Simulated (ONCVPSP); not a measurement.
Fr (Z = 87), ONCV: configuration errors across variants

- Element: francium (Fr)
- Generator: ONCVPSP 4.0.1
- Type: optimised norm-conserving Vanderbilt (ONCV)
- Functional: BLYP
- Relativity: scalar-relativistic
- Frozen core: [Xe] 4f14 5d10
- Valence charge: 9
- Reference configuration: 6s2 6p6 7s0.75 (charge +0.25)
- Partial waves: 6s+7s: rc 3.00 bohr, ncon 4, nbas 8, qcut 4.8 1/bohr, 2 projectors; 6p: rc 3.55 bohr, ncon 3, nbas 7, qcut 3.3 1/bohr, 2 projectors, debl 0.5 Ha; d scattering state at 0.32 Ha: rc 3.75 bohr, ncon 4, nbas 7, qcut 2.6 1/bohr, 2 projectors, debl 3.2 Ha; f scattering state at 0.19 Ha: rc 2.95 bohr, ncon 4, nbas 7, qcut 3.8 1/bohr, 2 projectors, debl 2 Ha
- Local potential: polynomial inside 2.80 bohr (lpopt 2, dvloc0 0 Ha)
- Core correction: Teter function, fcfact 1.75, rcfact 1.45

In the d channel the program set the typed energies aside and used 0.050, 3.250 Ha.

All-electron excitation energies from the reference (eV): (1) 6s2 6p6 7s1 -0.644; (2) 6s2 6p6 7s0 3.409; (3) 6s2 6p6 7s0.5 0.884; (4) 6s1 6p6 7s1 32.475.

Errors AE − PS in meV (a dash: test not solved or not reliable):

| change | (1) | (2) | (3) | (4) | bound ghosts | GHOST(+) flags above zero |
| --- | --- | --- | --- | --- | --- | --- |
| base | 0.0 | -0.3 | -0.1 | -91 | none | d |
| core correction Teter function, fcfact 1.75, rcfact 0.96 | +0.1 | 0.0 | -0.1 | -78 | none | d |
| core correction Teter function, fcfact 1.75, rcfact 1.14 | 0.0 | 0.0 | -0.1 | -82 | none | d |
| core correction Teter function, fcfact 1.75, rcfact 1.44 | 0.0 | -0.3 | -0.1 | -91 | none | d |
| core correction Teter function, fcfact 1.75, rcfact 1.6 | 0.0 | -1.0 | -0.1 | -97 | none | d |
| core correction Teter function, fcfact 1.75, rcfact 1.7 | 0.0 | -2.1 | -0.2 | -100 | none | d |
| core correction Teter function, fcfact 1.75, rcfact 1.88 | -0.2 | -6.6 | -0.5 | -107 | none | d |
| core correction Teter function, fcfact 1.75, rcfact 2.06 | -0.7 | -16 | -1.2 | -113 | none | d |

(1) Give the same row for: core correction Teter function, fcfact 1.75, rcfact 1.28.

Answers

(1) 0.0, -0.1, -0.1, -86; bound ghosts: none; GHOST(+) flags above zero: d.

Timing: 7 timed runs behind this took 7.4 to 7.8 s of wall time each (median 7.5 s), on one thread (processor not recorded).
